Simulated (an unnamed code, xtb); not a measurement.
## C3H2BrNSe: which of two isomers lies lower

Structure I is `Brc1cn[se]c1`, a singlet and structure II is `Brc1cc[se]n1`, a singlet. Both are isolated molecules in the gas phase, relaxed with r2SCAN-D4/def2-SVP.

Runs give these differences E(II) − E(I): GFN2-xTB −0.059 eV; HF/STO-3G −0.084 eV (at GFN2-xTB geometries); r2SCAN-D4/def2-SVP//GFN2-xTB −0.097 eV.

Question: Estimate E(II) − E(I) at the level CCSD(T)/def2-SVP + ΔMP2/def2-TZVPP.

Answer: Calculated at CCSD(T)/def2-SVP + ΔMP2/def2-TZVPP: E(II) − E(I) = −0.074 eV, so structure II lies lower.

How the difference moves with the method:

```tsv
level	geometry	E(II) − E(I) (eV)	departure from the last row (eV)	job, with rough time for the two
GFN2-xTB	GFN2-xTB	−0.059	+0.015	optimisation
HF/STO-3G	GFN2-xTB	−0.084	−0.010	single point, 1.7 s
r2SCAN-D4/def2-SVP//GFN2-xTB	GFN2-xTB	−0.097	−0.023	single point, 7.2 s
r2SCAN-D4/def2-SVP	r2SCAN-D4/def2-SVP	−0.096	−0.022	optimisation, 66 s
HF/def2-SVP	r2SCAN-D4/def2-SVP	−0.087	−0.014	part of the CCSD(T) run
MP2/def2-SVP	r2SCAN-D4/def2-SVP	−0.083	−0.009	part of the CCSD(T) run
CCSD(T)/def2-SVP	r2SCAN-D4/def2-SVP	−0.070	+0.004	single point
CCSD(T)/def2-SVP + ΔMP2/def2-TZVPP	r2SCAN-D4/def2-SVP	−0.074		single point, 2.4 min
```

As drawn, both hold the same kinds of bond in the same numbers.

None of the levels shown reverses the order. The largest departure from CCSD(T)/def2-SVP + ΔMP2/def2-TZVPP is that of r2SCAN-D4/def2-SVP//GFN2-xTB, 0.023 eV. The last row adds to CCSD(T) the change of the MP2 difference between the two basis sets, here −0.004 eV.

With thermal terms from frequencies at re-optimised GFN2-xTB minima (ideal gas, soft modes damped towards free rotors, one conformer each, 298.15 K, 1 atm): on the last row, ΔE + ΔZPE = −0.073, ΔH = −0.074, ΔG = −0.072 eV.

The correlated steps freeze 22 core orbitals; the filled d shell of Br and Se is correlated, in a basis made for valence electrons. Codes used: unnamed code, xtb 6.7.1; the last row on 2 threads of Intel(R) Xeon(R) Processor @ 2.70GHz on a shared host.
